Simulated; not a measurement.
`N[SiH2][AlH2]` + `BC[SiH3]` → `[AlH2][SiH2]BC[SiH3]` + NH₃  (formal exchange of groups at the Si–N bond)

Isolated molecules relaxed with PBE0-D4/def2-TZVP; ΔE leaves out vibrations. CCSD(T)/CBS is the MP2 limit (def2-TZVPP, def2-QZVPP) plus CCSD(T) − MP2 in def2-TZVPP, frozen cores. This one scheme is used for every species. DFT in def2-TZVPP. Each species was taken in one conformer, which may not be the lowest.

`N[SiH2][AlH2]`:

Cartesian coordinates in Å:
```
N 1.016 -0.496 1.237
Si 0.057 -0.774 -0.177
Al -1.098 1.304 -0.800
H 1.510 0.376 1.332
H 1.544 -1.250 1.648
H -0.914 -1.862 0.143
H 0.821 -1.296 -1.361
H -2.325 1.295 -1.810
H -0.612 2.703 -0.212
```

`BC[SiH3]`:

```xyz
10

B    -1.173    0.693    0.693
C    -0.504    0.249   -0.611
Si    1.105   -0.624   -0.116
H    -1.906   -0.047    1.286
H    -0.918    1.758    1.178
H    -0.181    1.064   -1.266
H    -1.054   -0.506   -1.181
H     0.822   -1.827    0.709
H     1.818   -1.047   -1.349
H     1.989    0.287    0.657
```

`[AlH2][SiH2]BC[SiH3]`:

```xyz
15

Al    2.761    0.449    1.792
Si    1.192    1.209    0.057
B    -0.502    0.277    0.554
C    -0.923   -1.067   -0.060
Si   -2.023   -0.613   -1.539
H     3.074    1.332    3.076
H     3.444   -0.981    1.660
H     1.098    2.697    0.083
H     1.727    0.778   -1.270
H    -1.211    0.786    1.378
H    -1.556   -1.691    0.579
H    -0.119   -1.665   -0.500
H    -1.229    0.083   -2.582
H    -2.589   -1.863   -2.111
H    -3.143    0.269   -1.118
```

NH₃:

Cartesian coordinates in Å:
```
N 0.191 -0.189 0.086
H 0.593 0.735 -0.011
H -0.205 -0.436 -0.813
H -0.579 -0.110 0.738
```

| level | ΔE (kJ/mol) |
| --- | --- |
| PBE-D4 | 12.9 |
| r2SCAN-D4 | 24.6 |
| PBE0-D4 | 20.8 |
| ωB97X-V | 36.8 |
| B2PLYP | 39.9 |
| MP2/def2-TZVPP | 36.5 |
| HF/def2-QZVPP | 65.1 |
| MP2/def2-QZVPP | 37.5 |

(1) What does CCSD(T)/CBS give? (Estimate.)

Largest T1 diagnostic among the species: 0.014.

Answers

(1) Computed: +32.0 kJ/mol. The listed levels differ from it by -19.1, -7.4, -11.2, 4.8, 7.9, 4.5, 33.1, 5.5 kJ/mol.

From PBE to PBE0 (25 % exact exchange), in def2-TZVPP and without D4, ΔE moves by +7.8 kJ/mol. In def2-TZVPP, CCSD(T) changes the Hartree–Fock value by −33.1 kJ/mol (the triples alone add −5.5 kJ/mol) and MP2 changes it by −27.5 kJ/mol.

CCSD(T)/CBS has its own doubt, a few kJ/mol and more with outer-core shells, so smaller differences from it don't rank the levels.

Wall-clock times of runs on species here (4 to 15 atoms): PBE-D4/def2-TZVPP single point (4 runs), 1.1 to 3.6 s each on 2 to 4 threads; r2SCAN-D4/def2-TZVPP single point (4 runs), 1.4 to 7 s each on 2 to 4 threads; wB97X-V/def2-TZVPP single point (4 runs), 1.9 to 12 s each on 2 to 4 threads; MP2/def2-QZVPP single point (3 runs), 14 to 36 s each on 2 to 4 threads; PBE0-D4/def2-TZVP relaxation (4 runs), 2.4 to 83 s each on 2 to 4 threads; PBE0-D4/def2-TZVP vibrational analysis (3 runs), 7.5 to 96 s each on 2 threads. They ran on various AMD EPYC and Arm Neoverse processors. The hosts were shared, so the times are rough. The program was a development build.
